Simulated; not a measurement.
```yaml
crystal:
  periodic: [false, false, false]
  atoms:
    - {symbol: C, position_ang: [-1.421511, -0.682925, 2.023258]}
    - {symbol: Si, position_ang: [-0.064982, 0.084241, 1.213149]}
    - {symbol: Si, position_ang: [-0.075056, -0.142655, -1.030191]}
    - {symbol: C, position_ang: [1.336751, 0.307836, -2.318217]}
    - {symbol: F, position_ang: [-1.398240, 0.704043, -1.463716]}
    - {symbol: H, position_ang: [-1.944984, 0.366187, 1.946363]}
    - {symbol: H, position_ang: [-1.717686, -1.496911, 1.915580]}
    - {symbol: H, position_ang: [-1.387203, -0.300034, 3.159702]}
    - {symbol: H, position_ang: [1.395676, -0.735045, 1.450726]}
    - {symbol: H, position_ang: [0.378937, 1.665576, 1.750328]}
    - {symbol: H, position_ang: [-0.257636, -1.546702, -1.549146]}
    - {symbol: H, position_ang: [0.944616, 0.456802, -3.155733]}
    - {symbol: H, position_ang: [1.657201, 1.539012, -2.155045]}
    - {symbol: H, position_ang: [2.087262, -0.011701, -1.986706]}
basis:
  gaussian: {orbitals: 6-31G, point_charges: [{charge: -1.00, position_ang: [4.931, -0.678, -0.940]}]}
magnetization: {spin_polarized: true, initial_magnetization: 0}
hamiltonian: {xc: {name: BLYP}}
relax: {f_tol: 0.0001, max_steps: 1}
```

```sh
$ dft run in.yaml --threads 4 --pin off --events-out ev --progress --plain --max-ram 10444MiB
```

Shortened log:

```
Functional definition: BLYP
966 factors; integrals over basis functions are off by at most 2.1e-4 eV
mean field evaluation 1: about -20666.0432 eV, gradient 5.9e1 eV
mean field evaluation 2: about -20638.6012 eV, gradient 8.8e1 eV
mean field evaluation 4: about -20682.2845 eV, gradient 8.6e0 eV
mean field evaluation 8: about -20682.5548 eV, gradient 8.8e-2 eV
mean field evaluation 16: about -20682.5549 eV, gradient 1.1e-5 eV
mean field -20682.55489895 eV, -760.0698733971 hartree, gradient 1.1e-5 eV, S^2 0.000000; 0 other end points of the search recorded, 0 dependent functions left out
reference -20682.55527124 eV, -760.0698870788 hartree; 29, 29 occupied and 42, 42 virtual orbitals, 966 factors
relax step   1: F+E_penalty+E_count = -20682.55489895 eV  Δ(F+E_penalty+E_count) = +0.000e0 eV  max|allowed force component| = 1.724e1 eV/Å  Δτ_max = 0.0000 Å  (28 SCF iters, accepted)
Error: geometry relaxation did not converge after 1 steps: max|allowed force component| = 1.72e1 eV/Å (threshold 1.0e-4). Raise `relax.max_steps` over both its present limit and 1, loosen `relax.f_tol`, or start from a geometry closer to equilibrium. Where this run's directory can be resumed (`checkpoint.write`), a resume goes on for up to `relax.max_steps` more
```

Question: What is wrong with this run?

Answer: The relaxation is allowed too few steps for its threshold. No converged result was reached.

The run that failed lasted 0.95 s of wall time on 4 threads of AMD EPYC 9R45. The host was shared, and the program was a development build.
